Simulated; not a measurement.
Reactions of CH₇FSSi₂ (`CS[SiH](F)[SiH3]`).

Computed with an electronic-structure code on PBE0-D4/def2-TZVP structures; ΔE is electronic, products minus reactants. CCSD(T)/CBS adds triple-zeta CCSD(T) − MP2 to the extrapolated MP2 energy (def2 sets, frozen cores). This one scheme is used for every species. DFT in def2-TZVPP. B3LYP here is the variant with VWN-RPA as its local correlation; programs differ in this. def2 core potentials past Kr. For As, Ge, Sb, Se outer-core shells are correlated without core-valence functions, which leaves a few kJ/mol of doubt a bond. Scalar relativity is left out up to krypton. Each species was taken in one conformer, which may not be the lowest.

```json
{"reaction": "`CS[SiH](F)[SiH3]` + `C1[SiH2][AsH]1` → `C[As]1C[SiH2]1` + `F[SiH]([SiH3])S`", "CCSD(T)/CBS(def2) (eV)": "-0.25"}
{"reaction": "`CS[SiH](F)[SiH3]` + `N[SiH3]` → `N[SiH2][SiH](F)[SiH3]` + CH₃SH", "CCSD(T)/CBS(def2) (eV)": "0.81"}
{"reaction": "`CS[SiH](F)[SiH3]` + `[CH3][Sb]([NH2])[SH]` → `CS[SiH](F)S` + `[CH3][Sb]([NH2])[SiH3]`", "CCSD(T)/CBS(def2) (eV)": "-0.33"}
{"reaction": "`CS[SiH](F)[SiH3]` + `Cl[SiH2][GeH2][Cl]` → `F[SiH]([SiH3])[SiH2]Cl` + `C[S][GeH2][Cl]`", "CCSD(T)/CBS(def2) (eV)": "?"}
{"reaction": "`CS[SiH](F)[SiH3]` + `ClB[SeH]` → `C[Se]BCl` + `F[SiH]([SiH3])S`", "CCSD(T)/CBS(def2) (eV)": "-0.13"}
```

Fill in the missing values. (An estimate is asked.)

The program gave: `CS[SiH](F)[SiH3]` + `Cl[SiH2][GeH2][Cl]` → `F[SiH]([SiH3])[SiH2]Cl` + `C[S][GeH2][Cl]`: +0.34 eV.

Largest T1 diagnostic: 0.013, for `[CH3][Sb]([NH2])[SiH3]`.

Wall times of runs on species here (5 to 13 atoms): PBE0-D4/def2-TZVPP single point (15 runs), 0.35 to 8 s each; PBE0-D4/def2-TZVP relaxation (15 runs), 2.7 to 76 s each; PBE0-D4/def2-TZVP vibrational analysis (9 runs), 7.5 s to 2.7 min each; CCSD(T)/def2-TZVPP single point (15 runs), 1.4 s to 5.9 min each. They ran on 2 to 4 threads of various Arm Neoverse and Intel Xeon processors (where recorded). Some hosts were shared, so the times are rough. The program was a development build.
